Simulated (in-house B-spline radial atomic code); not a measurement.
Whole-atom quantities along the 80-electron series, configuration 1s2 2s2 2p6 3s2 3p6 3d10 4s2 4p6 4d10 4f14 5s2 5p6 5d10 5f5/2(1) 6s1. Breit and QED terms are first order and not part of the total energy; the density at the nucleus is averaged over the nuclear charge. Computed with a radial B-spline atomic code at the basis-set limit: Dirac-Hartree-Fock, jj configuration that fills j = l - 1/2 first, finite nuclei.

For ions that NIST doesn't list, the configuration is carried over from the isoelectronic series.

```csv
ion,Z,E/Z² (Eh),Σ<r²> (bohr²),n(0)/Z³ (bohr⁻³),Lamb diamagnetic shielding (ppm),repulsion over attraction,Breit energy (eV),vacuum polarisation (eV)
Lr23+,103,-3.5369,12.654,12.264,16962.6,0.11654,1512.44,-437.33
Rf24+,104,-3.5584,12.163,12.971,17283.1,0.11513,1569.09,-466.52
Db25+,105,-3.58,11.7,13.728,17611.2,0.11371,1627.61,-497.79
Sg26+,106,?,?,?,?,?,?,?
Bh27+,107,-3.6239,10.853,15.408,18292.1,0.11088,1750.51,-567.24
Hs28+,108,?,?,?,?,?,?,?
Mt29+,109,-3.6688,10.096,17.261,19007.8,0.10803,1881.7,-646.75
Ds30+,110,-3.6917,9.7469,18.261,19380,0.10661,1950.61,-690.77
Rg31+,111,?,?,?,?,?,?,?
Cn32+,112,-3.7384,9.101,20.614,20158.9,0.10373,2095.8,-789.71
Fl34+,114,-3.7864,8.5167,23.289,20985.4,0.10084,2251.33,-903.98
Mc35+,115,-3.8111,8.2451,24.844,21419.7,0.099387,2333.4,-968.26
Lv36+,116,-3.8361,7.9859,26.439,21867.3,0.09793,2418.36,-1037
Ts37+,117,-3.8617,7.7384,28.215,22331.3,0.096463,2506.56,-1111.59
Og38+,118,-3.8877,7.5019,30.134,22812,0.094988,2598.1,-1192.16
```

(1) Fill in the row of Sg26+.

(2) Fill in the row of Hs28+.

(3) Fill in the row of Rg31+.

(4) With what power of Z does the column «vacuum polarisation (eV)» change over this range?

Results:

(1) E/Z² (Eh): -3.6019; Σ<r²> (bohr²): 11.264; n(0)/Z³ (bohr⁻³): 14.539; Lamb diamagnetic shielding (ppm): 17947.4; repulsion over attraction: 0.1123; Breit energy (eV): 1688.05; vacuum polarisation (eV): -531.3.

(2) E/Z² (Eh): -3.6463; Σ<r²> (bohr²): 10.464; n(0)/Z³ (bohr⁻³): 16.372; Lamb diamagnetic shielding (ppm): 18646.3; repulsion over attraction: 0.10945; Breit energy (eV): 1815.1; vacuum polarisation (eV): -605.98.

(3) E/Z² (Eh): -3.7149; Σ<r²> (bohr²): 9.4157; n(0)/Z³ (bohr⁻³): 19.423; Lamb diamagnetic shielding (ppm): 19764.2; repulsion over attraction: 0.10517; Breit energy (eV): 2022; vacuum polarisation (eV): -738.62.

(4) A fit of the logarithm of its size against log Z from Z = 103 to 118 has slope 7.37.

Cost: 15 timed runs behind this took 0.83 to 1.4 s of wall time each (median 1.3 s), on one thread (processor not recorded).
